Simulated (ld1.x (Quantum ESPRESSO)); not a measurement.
**PBEsol TM dataset for Fr, scalar-relativistic all-electron reference.**

| Quantity | Value |
| --- | --- |
| Element | Fr |
| Generator | ld1.x (Quantum ESPRESSO) 7.5 |
| Type | norm-conserving Troullier–Martins (Kleinman–Bylander form) |
| Functional | PBEsol |
| Relativity | scalar-relativistic |
| Frozen core | [Rn] |
| Valence charge | 1 |
| Reference configuration | 6d0.5 7s0.5 7p0 |
| Partial waves | 7s (bound): rc 4.15 bohr; 7p (bound, empty): rc 3.85 bohr; 6d (bound): rc 4.20 bohr |
| Local potential | the d channel |
| Core correction | Bessel-smoothed model core inside 2.95 bohr |

* Cutoffs needed: 6 Ry and 6 Ry (the cutoffs (Ry, on a coarse ladder) from which the occupation-weighted sum of valence levels, in a spherical-Bessel basis at the reference potential, stays within 10 and 1 mRy of its value at 400 Ry)
* Ghost test: ghost states, extra bound levels that the all-electron valence spectrum of the same l lacks: p at -559.4 eV, s at -2.87 eV; a true bound ghost makes a file unfit for plane-wave use (spherical-Bessel basis up to 400 Ry, 20 bohr box)
* Configuration tests: 2 of 4 tests not solved or not reliable; not counted: 6d0 7s1 7p0 (solver errors, printed error -1.9 eV); 6d0 7s0.5 7p0 (solver errors, printed error -256 meV)

The run behind this took 1.2 s (wall time) on one thread (processor not recorded).
